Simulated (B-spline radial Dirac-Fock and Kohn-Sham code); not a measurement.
# Elastic scattering of 53.1 eV electrons by the Ac atom

The computed values come from a radial atomic solver: relativistic (Dirac) partial waves in the static field of the Dirac-Fock atom with Furness-McCarthy exchange, without polarisation or absorption potentials. Below a few hundred eV the neglected polarisation potential matters, most of all at small angles.

```
θ (°)  dσ/dΩ (Å²/sr)  Sherman function
    5           58.6             0.004
   10           39.1             0.008
   15           20.5             0.016
   20           8.72             0.028
   25           3.01             0.041
   30          0.854             0.021
   35          0.271            -0.206
   40          0.216            -0.414
   45          0.247            -0.357
   50          0.231            -0.264
   55          0.178            -0.107
   60          0.137             0.195
   65          0.135             0.492
   70          0.165             0.562
   75          0.193             0.525
   80          0.186             0.488
   85          0.136             0.463
   90         0.0734             0.334
   95         0.0480            -0.382
  100          0.110            -0.527
  105          0.277            -0.313
  110          0.523            -0.193
  115          0.777            -0.129
  120          0.948            -0.090
  125          0.964            -0.064
  130          0.803            -0.045
  135          0.516            -0.027
  140          0.214             0.006
  145         0.0426             0.168
  150          0.127             0.040
  155          0.531            -0.003
  160           1.22            -0.008
  165           2.07            -0.007
  170           2.90            -0.005
  175           3.49            -0.002
```

The total elastic cross section is 16.8 Å², the first transport cross section 6.72 Å² and the second, weighted with (3/2) sin²θ, 4.85 Å². The mean deflection is ⟨1 − cos θ⟩ = 0.401, and 21 % of the collisions scatter beyond 90°.

On this grid of angles the cross section has minima near 40°, 65°, 95°, 145°, from interference among the few low partial waves with large phase shifts.

Phase shifts modulo π (rad) for κ = −1 to −5: 0.426, 0.928, 1.001, 0.126, 1.172.
